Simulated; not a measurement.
Reactions of Al₂BBrClH₃ (`[AlH2][BH][Al]([Cl])[Br]`).

Program: an electronic-structure code. Geometries: PBE0-D4/def2-TZVP. ΔE: electronic, gas phase. CCSD(T)/CBS is the MP2 limit (def2-TZVPP, def2-QZVPP) plus CCSD(T) − MP2 in def2-TZVPP, frozen cores. This one scheme is used for every species. Functionals use def2-TZVPP. For Br, Ge outer-core shells are correlated without core-valence functions, which leaves a few kJ/mol of doubt a bond. Scalar relativity is left out up to krypton. One conformer a species, not always the lowest. Close contacts that the SMILES don't draw, and that count in the energies: Al···F 2.07 Å in `CC(F)[BH][AlH2]`.

```
                                                                                 reaction  CCSD/CBS(def2) (eV)  PBE0-D4 (eV)  RPA@PBE/def2-TZVPP (eV)  CCSD(T)/CBS(def2) (eV)
      `[AlH2][BH][Al]([Cl])[Br]` + `CCC(C)F` → `CC(F)[BH][AlH2]` + `C[CH2][Al]([Cl])[Br]`                -0.32         -0.33                    -0.30                   -0.36
`[AlH2][BH][Al]([Cl])[Br]` + `C[CH2][GeH3]` → `C[CH2][Al]([Cl])[Br]` + `[AlH2][BH][GeH3]`                -0.15         -0.15                    -0.12                   -0.15
                   `[AlH2][BH][Al]([Cl])[Br]` + H–F → `[F][Al]([Cl])[Br]` + `[BH2][AlH2]`                -1.77         -1.58                    -1.73                   -1.73
              `[AlH2][BH][Al]([Cl])[Br]` + `CCF` → `F[BH][AlH2]` + `C[CH2][Al]([Cl])[Br]`                -2.06         -1.97                    -2.02                   -2.07
            `[AlH2][BH][Al]([Cl])[Br]` + propane → `C[BH][AlH2]` + `C[CH2][Al]([Cl])[Br]`                -0.34         -0.34                    -0.30                   -0.35
```

Largest T1 diagnostic: 0.014, for `F[BH][AlH2]`.

Wall times of runs on species here (2 to 14 atoms): PBE0-D4/def2-TZVPP single point (13 runs), 0.15 to 8 s each; PBE0-D4/def2-TZVP vibrational analysis (13 runs), 1.2 s to 5.9 min each. They ran on 2 to 4 threads of various AMD EPYC, Arm Neoverse and Intel Xeon processors (where recorded). Some hosts were shared, so the times are rough. The program was a development build.
